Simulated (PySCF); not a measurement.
# NaAt and its ions

RHF-CCSD(T); Na def2-SVP, At def2-SVP with ECP60; scalar-relativistic core potentials (PySCF 2.14). Neutral (RHF): singlet (closed shell), Re = 2.842 Å, ωe = 231 cm⁻¹, De = 2.87 eV.

NaAt⁺ (UHF): doublet (π ↑), Re = 3.288 Å, ωe = 121 cm⁻¹. The energies at the minima are -423.34850 hartree for NaAt and -423.08027 for NaAt⁺.

Problem. Work out the adiabatic ionisation energy, without and with harmonic zero-point energies (1 hartree = 27.2114 eV, 1 eV = 8065.5 cm⁻¹), and the change of the bond length.

Solution. At CCSD(T): 0.26823 hartree = 7.299 eV between the minima; the zero-point term (121.0 − 231.0)/2 cm⁻¹ = -0.007 eV makes it 7.292 eV. Re changes by +44.6 pm against the neutral. The electron leaves a π orbital, and the ion is left as a loose complex of an ion and an atom.

Correlated steps freeze 5 core orbitals. Correlated levels converge slowly with the basis: in double zeta they bind strong bonds too weakly, by up to about 1 eV, and carry superposition errors of some tenths. These are scalar-relativistic numbers at best; spin–orbit coupling would shift them, the dissociation energy most. Where the molecule has an RHF reference, its open-shell atoms are computed with UHF. States were picked by a PBE0 search and need not be the measured ground states.

Neutral and ion stand on different kinds of reference determinant, which adds to the error of the difference.
